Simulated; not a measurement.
A nudged elastic band was laid between two geometries of AlBFH$_{5}$Si (9 atoms, charge 0, multiplicity 1).

Computed with RKS BLYP-D4/def2-SVP.

```
movable images  : 9
climbing image  : yes
spring          : 5.0 eV/Å²
optimiser       : quadratic models (default)
start path      : through a guess of the saddle point
force threshold : 0.05 eV/Å
iteration limit : 60
end points      : relaxed
```

Image 0:

```xyz
9
Properties=species:S:1:pos:R:3
F -2.495 -1.215 1.365
Al -1.375 0.042 1.504
B -0.371 0.677 -0.252
Si 1.282 -0.215 -0.992
H -1.160 0.595 2.985
H -0.814 1.590 -0.924
H 2.209 0.687 -1.760
H 0.719 -1.230 -1.962
H 2.093 -0.976 0.020
```

Image 10:

```xyz
9
Properties=species:S:1:pos:R:3
F -2.416 -1.824 1.645
Al -1.671 -0.510 0.919
B -0.347 0.924 0.215
Si 1.085 -0.192 -0.710
H -0.038 1.370 1.316
H -1.010 1.660 -0.497
H 2.231 0.691 -1.135
H 0.585 -0.898 -1.944
H 1.670 -1.267 0.174
```

Problem. What changes between the two ends?

Solution. Bonds broken: Al2–H5. Bonds formed: B3–H5.

Problem. Give the energies along the band, and the barrier.

Solution. The forces met the threshold. The highest image is number 6 of 0 to 10, 10.2 kcal/mol above the first end and 27.3 kcal/mol above the last; the last end lies 17.1 kcal/mol below the first. A vibrational analysis at the climbing image gives one clearly imaginary mode, 421i cm⁻¹: a first-order saddle point. The orbitals stay closed-shell, which can raise the energy where a bond breaks towards radicals; this wasn't checked here.

```json
{"image": "0", "path coordinate (Å)": "0.00", "energy (kcal/mol)": "0.0", "Al2–H5 (Å)": "1.60", "B3–H5 (Å)": "3.33"}
{"image": "1", "path coordinate (Å)": "0.52", "energy (kcal/mol)": "0.1", "Al2–H5 (Å)": "1.60", "B3–H5 (Å)": "3.33"}
{"image": "2", "path coordinate (Å)": "1.04", "energy (kcal/mol)": "0.1", "Al2–H5 (Å)": "1.60", "B3–H5 (Å)": "3.34"}
{"image": "3", "path coordinate (Å)": "1.56", "energy (kcal/mol)": "0.5", "Al2–H5 (Å)": "1.59", "B3–H5 (Å)": "3.25"}
{"image": "4", "path coordinate (Å)": "2.08", "energy (kcal/mol)": "2.9", "Al2–H5 (Å)": "1.60", "B3–H5 (Å)": "2.98"}
{"image": "5", "path coordinate (Å)": "2.60", "energy (kcal/mol)": "7.1", "Al2–H5 (Å)": "1.62", "B3–H5 (Å)": "2.62"}
{"image": "6", "path coordinate (Å)": "3.12", "energy (kcal/mol)": "10.2", "Al2–H5 (Å)": "1.68", "B3–H5 (Å)": "2.15"}
{"image": "7", "path coordinate (Å)": "3.64", "energy (kcal/mol)": "-2.6", "Al2–H5 (Å)": "1.88", "B3–H5 (Å)": "1.55"}
{"image": "8", "path coordinate (Å)": "4.15", "energy (kcal/mol)": "-16.9", "Al2–H5 (Å)": "2.26", "B3–H5 (Å)": "1.24"}
{"image": "9", "path coordinate (Å)": "4.67", "energy (kcal/mol)": "-17.1", "Al2–H5 (Å)": "2.39", "B3–H5 (Å)": "1.23"}
{"image": "10", "path coordinate (Å)": "5.19", "energy (kcal/mol)": "-17.1", "Al2–H5 (Å)": "2.52", "B3–H5 (Å)": "1.23"}
```

Problem. What is the geometry of the highest image?

Solution. 
```xyz
9
Properties=species:S:1:pos:R:3:forces:R:3
F -2.385 -1.302 2.237 0.00 0.00 0.00
Al -1.534 -0.312 1.191 0.01 0.00 0.00
B -0.653 0.515 -0.396 -0.02 0.01 0.01
Si 1.178 -0.180 -0.885 0.00 0.00 0.00
H -0.412 0.820 1.716 0.00 0.00 -0.01
H -1.049 1.619 -0.708 0.01 -0.01 0.00
H 2.267 0.855 -0.941 0.00 0.00 0.00
H 1.040 -0.776 -2.263 0.00 0.00 0.00
H 1.636 -1.284 0.031 0.00 0.00 0.00
```

Problem. What are the harmonic wavenumbers there?

Solution. 421i, 54, 123, 182, 327, 358, 454, 573, 593, 675, 729, 787, 881, 909, 926, 936, 1568, 2123, 2134, 2145, 2552 cm⁻¹.

Run time: 3.6 min on 2 threads of Intel(R) Xeon(R) Platinum 8488C (Sapphire Rapids), with other jobs on the host, peak memory 0.15 GiB.
